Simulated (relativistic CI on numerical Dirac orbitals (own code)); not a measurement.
## What each ingredient does to the levels of Mt42+

Base calculation: Dirac-Coulomb-Breit CI, orbitals from a KLI potential per configuration, model QED (radiative potential, 1s self-energy scaled to tabulated hydrogen-like ionisation energies), unscaled Slater integrals.

Configuration list (outside the closed core [Kr] 4d10): 4f14 5s2 5p5, 4f14 5s 5p6, 4f14 5s2 5p4 5d, 4f14 5s2 5p4 5f, 4f14 5s 5p5 5d, 4f14 5s2 5p4 5g, 4f14 5s 5p5 5f, 4f14 5s2 5p3 5d 5f, 4f14 5s 5p5 5g, 4f14 5s2 5p4 6s, 4f13 5s2 5p6, 4f14 5p6 5d, 4f14 5s 5p4 5d2, 4f14 5s2 5p4 6p, 4f14 5p6 5f, 4f14 5s2 5p3 5f 6s, 4f14 5p6 6s, 4f14 5s 5p4 5d 6s, 4f14 5s2 5p4 6d, 4f14 5s 5p5 6s, 4f13 5s2 5p5 5d, 4f14 5s2 5p3 5f 5g, 4f14 5p6 5g, 4f14 5s 5p4 5d 5g, 4f14 5p5 5d2, 4f14 5p4 5d3, 4f14 5p4 5d2 5f, 4f14 5p4 5d2 5g, 4f14 5s2 5p3 5d 6s, 4f14 5s2 5p2 5d2 6s, 4f14 5s2 5p2 5d 5f 6s, 4f14 5s 5p3 5d2 6s, 4f14 5s2 5p2 5d 5g 6s, 4f14 5s 5p3 5d 5f 6s, 4f14 5s2 5p3 6s2, 4f14 5s2 5p2 5d 6s2, 4f14 5s2 5p2 5f 6s2, 4f14 5s 5p3 5d 6s2, 4f14 5s2 5p2 5g 6s2, 4f14 5s 5p3 5f 6s2. Double excitations out of closed p, d and f shells are left out; levels of such configurations are missing from the list, as are those of other unlisted configurations, and high levels can miss mixing partners. These lack a partner that the ground configuration has and come out too high: 4f14 5s2 5p4 6s, 4f13 5s2 5p6, 4f14 5s2 5p4 6p, 4f14 5s2 5p4 6d, 4f13 5s2 5p5 5d.

The lowest level and the first level of each name with at least 55 % of one term (blank where a level has no safe partner in the second run):

| Level | Base (eV) | Shift (eV) |
| --- | --- | --- |
| 4f14 5s2 5p5 2P°_3/2 | 0.000 | 0.000 |
| 4f14 5s2 5p4 5d 2D_3/2 | 164.092 | +0.203 |
| 4f14 5s2 5p4 5d 4F_9/2 | 190.046 | +0.203 |
| 4f14 5s2 5p4 5d 2P_1/2 | 193.783 | +0.202 |
| 4f14 5s2 5p5 2P°_1/2 | 216.923 | +0.001 |
| 4f14 5s 5p6 2S_1/2 | 326.462 | +0.114 |
| 4f14 5s2 5p4 5d 4D_1/2 | 364.795 | +0.203 |
| 4f14 5s2 5p4 5d 2G_7/2 | 372.879 | +0.205 |
| 4f14 5s2 5p4 5f 4D°_1/2 | 396.440 | +0.351 |
| 4f14 5s2 5p4 5f 4G°_11/2 | 405.179 | +0.353 |
| 4f14 5s2 5p4 5d 2G_9/2 | 408.679 | +0.204 |
| 4f14 5s2 5p4 5f 2F°_7/2 | 412.426 | +0.353 |
| 4f14 5s 5p5 5d 4P°_1/2 | 478.032 | +0.283 |
| 4f14 5s2 5p4 6s 4P_5/2 | 481.982 | +1.269 |

At this charge energies of transitions that change n are usually good to better than 1 %, and those within a shell (Δn = 0) to a few per cent.

Task: One thing was changed in a second run, which moved the levels as shown. Which?
A. QED terms removed
B. Breit term removed
C. configuration mixing switched off
D. only the first 3 configurations
E. P86 correlation estimate

Result: E. P86 correlation estimate. A correlation estimate moves all levels of a configuration together before mixing; mixed levels move by a weighted share.

LS names give the leading component of a level, which can be under half, so a name can repeat, a term be missing and a line seem to break the LS rules.

Two timed runs behind this took 13 s of wall time each, on one thread of Arm Neoverse V1. The hosts were shared with other jobs, which can slow a run.
